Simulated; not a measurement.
Ideal-gas functions of ClH3S2Si (`S[SiH](S)Cl`) at 400 K and 1 bar, from a frequency run at PBE0-D4/def2-TZVP.

Molar mass 130.7 g/mol, point group C1 (symmetry number 1), electronic degeneracy 1, moments of inertia 204.471, 227.497, 400.782 u Å². Harmonic wavenumbers (cm⁻¹, unscaled): 137, 148, 186, 204, 227, 460, 560, 568, 683, 772, 801, 822, 2253, 2706, 2709.

Use S(trans) = R[1.5 ln M + 2.5 ln T − 1.1517]; rotational temperatures θ = 24.2544 K / I; S(rot) = R[ln(√π/σ · √(T³/θAθBθC)) + 1.5]; for each mode x = 1.438777 ν̃/T, S = R[x/(eˣ − 1) − ln(1 − e⁻ˣ)] and H = RT x/(eˣ − 1); 1 cm⁻¹ = 0.0119627 kJ/mol; R = 8.31446 J/(mol·K).

Q: By hand: the entropy, in J/(mol·K).

A: Translation 175.7. Rotation: θ = 0.1186, 0.1066, 0.0605 K, giving 121.8. Vibration, mode by mode: 14.28, 13.65, 11.81, 11.07, 10.23, 5.02, 3.77, 3.68, 2.66, 2.07, 1.90, 1.79, 0.02, 0.01, 0.01, in all 82.0. Electronic 0.0. Sum 379.5 J/(mol·K).

Q: By hand: H − E and G − E in kJ/mol, counted from the electronic energy.

A: Zero-point energy ½ × 13236 × 0.0119627 = 79.2; thermal vibration 17.7; translation, rotation and pV give 4 RT = 13.3. H − E = 110.2 kJ/mol, and G − E = 110.2 − 400 × 379.5/1000 = -41.6 kJ/mol.

Vibration gives 22 % of the entropy, 27.9 J/(mol·K) of it from the modes under 150 cm⁻¹: soft modes count most, and the harmonic formula is weakest for them. The sum counts one conformer and one mirror image; others add a mixing term.

Wall-clock times of runs on this molecule (7 atoms): PBE0-D4/def2-TZVP relaxation, 84 s; PBE0-D4/def2-TZVP vibrational analysis, 2.6 min. They ran on 2 threads of Arm Neoverse V1. The hosts were shared, and the program was a development build.
